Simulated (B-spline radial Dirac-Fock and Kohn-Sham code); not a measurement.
# Scattering functions of Md⁹²⁺

System: the Md⁹²⁺ ion, configuration [He] 2s2 2p5.

The run's input, task.json:

```json
{"items": [{
  "Z": 101,
  "q": 92,
  "cfg": [[1, 0, 2], [2, 0, 2], [2, 1, 5]],
  "A": 258,
  "rrms": 5.8921,
  "do": ["scatter"],
  "s": [0.0, 0.05, 0.1, 0.15, 0.2, 0.25, 0.3, 0.35, 0.4, 0.45, 0.5, 0.6, 0.7, 0.8, 0.9, 1.0, 1.1, 1.2, 1.4, 1.6, 1.8, 2.0, 2.5, 3.0, 3.5, 4.0, 5.0, 6.0],
  "pz": [0, 0.1, 0.15, 0.22, 0.32, 0.46, 0.68, 1.0, 1.5, 2.2, 3.2, 4.6, 6.8, 10.0, 15.0, 21.0, 32.0, 46.0, 68.0, 100.0, 150.0],
  "hv_scatter": [5000, 10000, 17479.3, 50000, 100000, 200000, 500000, 1000000]
}]}
```

Run with: `python xray_run.py task.json out`

Model: Dirac-Fock densities. Program: a radial B-spline solver. f₀ is the Fourier transform of the spherical electron density, S the Waller-Hartree incoherent function, and s = sin θ/λ.

```tsv
s (Å⁻¹)	f₀	S
0	9.000	0.000
0.05	9.000	0.000
0.1	8.999	0.002
0.15	8.997	0.004
0.2	8.994	0.007
0.25	8.991	0.011
0.3	8.988	0.016
0.35	8.983	0.021
0.4	8.978	0.028
0.45	8.972	0.035
0.5	8.965	0.043
0.6	8.950	0.062
0.7	8.932	0.084
0.8	8.912	0.109
0.9	8.889	0.138
1	8.863	0.170
1.1	8.835	0.205
1.2	8.804	0.243
1.4	8.734	0.328
1.6	8.655	0.425
1.8	8.567	0.532
2	8.470	0.649
2.5	8.192	0.981
3	7.870	1.357
3.5	7.513	1.765
4	7.131	2.191
5	6.329	3.053
6	5.527	3.872
```

f₀ starts at the number of electrons, 9. The sum of ⟨r²⟩ over the electrons is 0.01880 bohr².

Values without a named source are computed, but for edge energies of neutral atoms, which are taken from tables.
